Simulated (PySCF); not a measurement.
Correlation energy of Hs⁹⁵⁺ (hassium, charge +95)

[Ne] 3s2 3p1, 2P determinant. Calculation: PySCF 2.14, in an even-tempered Gaussian basis (16 s from 40 bohr⁻², ratio 2.5; 13 p from 52 bohr⁻², ratio 2.5; 4 d from 190 bohr⁻², ratio 2.7; 4 f from 290 bohr⁻², ratio 2.7); the spin-free X2C one-electron Hamiltonian (Gaussian nucleus). Frozen: 1s2; 11 electrons correlated; the 18 highest virtual orbitals of each spin left out.

```csv
level,correlation energy (mhartree)
CCSD,-568.03
(T),-0.11
CCSD(T),-568.14
```

Diagnostics: T1 = 6.6e-05, D1 = 0.0003, largest double amplitude 0.011.

Spin-orbit coupling, absent here, splits the open shell strongly.

Cost of the coupled-cluster step: of the order of 60 core-seconds, for 11 correlated electrons.

Iterations:

```
CC2 = 0
CCSD nocc = (np.int64(6), np.int64(5)), nmo = (84, 84)
frozen orbitals [[0, 85, 86, 87, 88, 89, 90, 91, 92, 93, 94, 95, 96, 97, 98, 99, 100, 101, 102], [0, 85, 86, 87, 88, 89, 90, 91, 92, 93, 94, 95, 96, 97, 98, 99, 100, 101, 102]]
max_cycle = 100
direct = 0
conv_tol = 1e-08
conv_tol_normt = 1e-06
diis_space = 8
diis_start_cycle = 0
Init t2, MP2 energy = -0.564372360400045
Init E_corr(UCCSD) = -0.564372360400045
cycle = 1  E_corr(UCCSD) = -0.567723771633586  dE = -0.00335141123  norm(t1,t2) = 0.00121425
cycle = 2  E_corr(UCCSD) = -0.568008013885016  dE = -0.000284242251  norm(t1,t2) = 9.85672e-05
cycle = 3  E_corr(UCCSD) = -0.568030685127655  dE = -2.26712426e-05  norm(t1,t2) = 8.43311e-06
cycle = 4  E_corr(UCCSD) = -0.568030638093727  dE = 4.70339282e-08  norm(t1,t2) = 9.59433e-08
cycle = 5  E_corr(UCCSD) = -0.568030638004103  dE = 8.96231978e-11  norm(t1,t2) = 1.42321e-09
UCCSD converged
E(UCCSD) = -28590.61423445017  E_corr = -0.5680306380041035
UCCSD(T) correction = -0.000108831330111221
```

At this charge the one-electron X2C treatment keeps the bare 1/r₁₂, with no two-electron picture change or Breit term. The effect here is smaller than on the frozen 1s shell; and a scalar Hamiltonian misses the large spin-orbit splitting of the p shells, which matters for ns² → np² pairs.
